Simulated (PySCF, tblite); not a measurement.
Isomers of C7H11N3, one GFN2-xTB conformer each. Single-point energies are computed at PBE0/pcSseg-1 (PySCF, gas phase, no added dispersion term), electronic only.

Question: Rank them by PBE0/pcSseg-1 energy, lowest first (kcal/mol).
A. `[CH3:1][CH2:2][c:3]1[n:4][n:5][cH:6][n:7]1[CH:8]1[CH2:9][CH2:10]1` with C1–C2–C3–N4 96°, C6–N7–C8–C9 43°
B. `[CH3:1][c:2]1[n:3][n:4][n:5][cH:6][c:7]1[CH:8]([CH3:9])[CH3:10]` with C6–C7–C8–C9 -61°
C. `[CH2:1]=[CH:2][c:3]1[cH:4][n:5][n:6]([CH2:7][CH2:8][CH3:9])[n:10]1` with C1–C2–C3–C4 179°, N5–N6–C7–C8 -74°, N6–C7–C8–C9 -67°
D. `[cH:1]1[cH:2][n:3]([CH:4]2[CH2:5][CH2:6][CH2:7][CH2:8]2)[n:9][n:10]1` with C2–N3–C4–C5 -143°, N3–C4–C5–C6 -130°, C4–C5–C6–C7 33°, C5–C6–C7–C8 -43°, C6–C7–C8–C4 37°
E. `CC(C)(C)C1=NC=CN=N1`
F. `[CH3:1][c:2]1[n:3][cH:4][n:5][n:6][c:7]1[CH:8]([CH3:9])[CH3:10]` with N6–C7–C8–C9 -77°

Answer: D (0.0), F (1.5), E (5.9), C (7.4), A (8.4), B (20.2).

Neighbours under 2.5 kcal/mol apart (c1cn(C2CCCC2)nn1 and Cc1ncnnc1C(C)C; CC(C)(C)c1nccnn1 and C=Cc1cnn(CCC)n1; C=Cc1cnn(CCC)n1 and CCc1nncn1C1CC1) can change places with a better method, another conformer or zero-point energy. GFN2-xTB itself gives, in the same order: 0.0, 13.4, 17.5, 19.3, 7.7, 27.9. Both levels put the same isomer lowest; measured from each level's own lowest isomer, the values differ by up to 11.9 kcal/mol (Cc1ncnnc1C(C)C: 13.4 against 1.5).

Question: Which frontier levels, dipoles and rotational constants go with these structures?

Answer: 
```json
{"SMILES": "c1cn(C2CCCC2)nn1", "HOMO (eV, PBE0/pcSseg-1)": "-7.42", "LUMO (eV)": "0.09", "dipole (D)": "4.40", "A, B, C (MHz)": "3454, 895.8, 867.9"}
{"SMILES": "Cc1ncnnc1C(C)C", "HOMO (eV, PBE0/pcSseg-1)": "-6.62", "LUMO (eV)": "-1.71", "dipole (D)": "3.38", "A, B, C (MHz)": "2069, 1168, 879.1"}
{"SMILES": "CC(C)(C)c1nccnn1", "HOMO (eV, PBE0/pcSseg-1)": "-6.69", "LUMO (eV)": "-1.94", "dipole (D)": "2.19", "A, B, C (MHz)": "2665, 1052, 902.2"}
{"SMILES": "C=Cc1cnn(CCC)n1", "HOMO (eV, PBE0/pcSseg-1)": "-6.69", "LUMO (eV)": "-0.76", "dipole (D)": "0.72", "A, B, C (MHz)": "2614, 843.5, 718.4"}
{"SMILES": "CCc1nncn1C1CC1", "HOMO (eV, PBE0/pcSseg-1)": "-6.94", "LUMO (eV)": "0.28", "dipole (D)": "6.32", "A, B, C (MHz)": "1785, 1315, 847.7"}
{"SMILES": "Cc1nnncc1C(C)C", "HOMO (eV, PBE0/pcSseg-1)": "-6.83", "LUMO (eV)": "-1.53", "dipole (D)": "6.12", "A, B, C (MHz)": "2089, 1107, 860.9"}
```

Question: What happens when harmonic zero-point energies from GFN2-xTB frequencies are added?

Answer: 
| SMILES | ZPE (kcal/mol) | electronic (kcal/mol) | with ZPE (kcal/mol) |
| --- | --- | --- | --- |
| c1cn(C2CCCC2)nn1 | 111.3 | 0.0 | 1.6 |
| Cc1ncnnc1C(C)C | 108.2 | 1.5 | 0.0 |
| CC(C)(C)c1nccnn1 | 108.1 | 5.9 | 4.3 |
| C=Cc1cnn(CCC)n1 | 108.8 | 7.4 | 6.5 |
| CCc1nncn1C1CC1 | 109.6 | 8.4 | 8.3 |
| Cc1nnncc1C(C)C | 108.1 | 20.2 | 18.6 |

The zero-point energies span 3.2 kcal/mol. Cc1ncnnc1C(C)C becomes the lowest.

Wall time of the runs with 21 atoms in the input, where recorded: PBE0/pcSseg-1 NMR shielding in PySCF (6 runs), 46 s to 2 min each. They ran on one thread of Arm Neoverse V1 or Arm Neoverse V2 (where recorded). Each time covers all that its run computed. Some hosts were shared with other jobs.
